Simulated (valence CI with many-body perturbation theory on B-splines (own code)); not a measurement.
## Level structure of Fl LXXVI

Computed by valence CI with perturbative core correlation (CI+MBPT): three valence electrons over a frozen Dirac-Fock core [Kr], a basis of 7 s, 7 p, 8 d, 6 f, 4 g, 1 h functions for each j, with the one-electron correlation potential Σ1, the two-electron term Σ2, the three-electron term Σ3, Breit, model QED; selected CI, second order for the rest, scaled by the run's own slope (own B-spline code, finite nucleus).

No measured spectrum was set against this ion. As an estimate, large intervals hold to a few tenths of a per cent, small ones and those within an open d or f shell to about a per cent. The list stops below the first excitations out of the core. Only levels of the ground parity were solved; by the run's estimate the other parity begins above the list, which can be wrong where configurations are misplaced. The start configuration was taken from a lighter ion of the sequence.

Levels 1 to 7 of 7, with energies above the lowest level, (4d3/2^3) J=3/2. "Leading %" is the weight of the configuration and term that name the level; weights of strongly mixed levels are sums over their largest components and can fall short, so below about 35 % the name and the second component can differ from the true leading terms, or belong to a minority configuration. In the jj column 3d3/2^4 stands for four electrons in 3d with j = 3/2.

```csv
No.,Configuration,Term,J,E (cm⁻¹),Leading %,Second component,Leading jj
1,4d³,²D,3/2,0,44,37 % 4d³ ⁴F,4d3/2^3 (100 %)
2,4d³,⁴F,5/2,1359800,77,20 % 4d³ ²D,4d3/2^2 4d5/2 (100 %)
3,4d³,⁴P,3/2,1390100,38,35 % 4d³ ⁴F,4d3/2^2 4d5/2 (100 %)
4,4d³,²H,9/2,1417700,51,40 % 4d³ ²G,4d3/2^2 4d5/2 (100 %)
5,4d³,²G,7/2,1423200,51,26 % 4d³ ²F,4d3/2^2 4d5/2 (100 %)
6,4d³,⁴P,1/2,1423200,55,45 % 4d³ ²P,4d3/2^2 4d5/2 (100 %)
7,4d³,²D,5/2,1566800,55,25 % 4d³ ²F,4d3/2^2 4d5/2 (100 %)
```

The ionisation energy to 4d² ³F2 of the next ion comes out as 5985.3 eV. All 7 levels together are meant to be complete up to 2082700 cm⁻¹.

Cost: the calculation behind this took 24 s of wall time on one thread of Intel Xeon 6975P-C (Granite Rapids). The host was shared with other jobs.
